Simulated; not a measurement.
`C[SiH](F)[SiH2]O` + H₂S → `C[SiH](F)S` + `O[SiH3]` at 600 K and 1 bar (cleavage of the Si–Si bond).

Calculated with an electronic-structure code (gas phase, PBE0-D4/def2-TZVP geometries, no zero-point term in ΔE). CCSD(T)/CBS is the MP2 limit (def2-TZVPP, def2-QZVPP) plus CCSD(T) − MP2 in def2-TZVPP, frozen cores. This one scheme is used for every species. Each species was taken in one conformer, which may not be the lowest.

```csv
species,CCSD(T)/CBS energy (Eh),H − E (kJ/mol),S (J/(mol·K))
`C[SiH](F)[SiH2]O`,-795.50494,283.8,494.1
H₂S,-398.97279,60.8,230.9
`C[SiH](F)S`,-827.81979,208.5,412.0
`O[SiH3]`,-366.69042,135.7,307.9
```

H − E and S are ideal-gas, rigid-rotor, harmonic terms from PBE0-D4/def2-TZVP, for one conformer and one mirror image of each species. 1 Eh = 2625.50 kJ/mol, R = 8.31446 J/(mol·K).

Q: By hand: ΔE, ΔH, ΔS and ΔG.

A: ΔE = (-827.81979) + (-366.69042) − (-795.50494) − (-398.97279) = -0.03248 Eh = -85.3 kJ/mol. Δ(H − E) = 208.5 + 135.7 − 283.8 − 60.8 = -0.4, so ΔH = -85.7 kJ/mol. ΔS = 412.0 + 307.9 − 494.1 − 230.9 = -5.1 J/(mol·K). ΔG = -85.7 − 600 × (-5.1)/1000 = -82.6 kJ/mol.

Q: By hand: the equilibrium constant, and the temperature at which ΔG would vanish if ΔH and ΔS stayed fixed.

A: log₁₀ K = −ΔG/(RT ln 10) = 7.2. ΔG = 0 at ΔH/ΔS = 16804 K, far beyond where these terms or the molecules hold.

The number of gas molecules stays the same, so ΔS is small and ΔH decides. A doubt of 5 kJ/mol in ΔE shifts log₁₀ K by 0.4 here. Other conformers and mirror images would add mixing entropy, several J/(mol·K) or more a flexible species. Modes under 60 cm⁻¹, often nearly free rotors, make the harmonic entropy too high. These are equilibria of isolated gas molecules and say nothing of rates. Largest T1 diagnostic: 0.012 (customary marks: 0.02 for closed shells, 0.045 for open ones).

Wall times of runs on species here (3 to 12 atoms): PBE0-D4/def2-TZVPP single point (4 runs), 0.25 to 9.1 s each on 2 to 4 threads; CCSD(T)/def2-QZVPP single point, 8 s on 2 threads; PBE0-D4/def2-TZVP relaxation (4 runs), 0.6 to 82 s each on 2 to 4 threads; MP2/def2-QZVPP single point (3 runs), 4.3 to 74 s each on 2 to 4 threads; CCSD(T)/def2-TZVPP single point (4 runs), 0.3 s to 7.3 min each on 2 to 4 threads; PBE0-D4/def2-TZVP vibrational analysis (4 runs), 2.9 s to 11 min each on 2 to 4 threads. The processor wasn't recorded. The program was a development build.
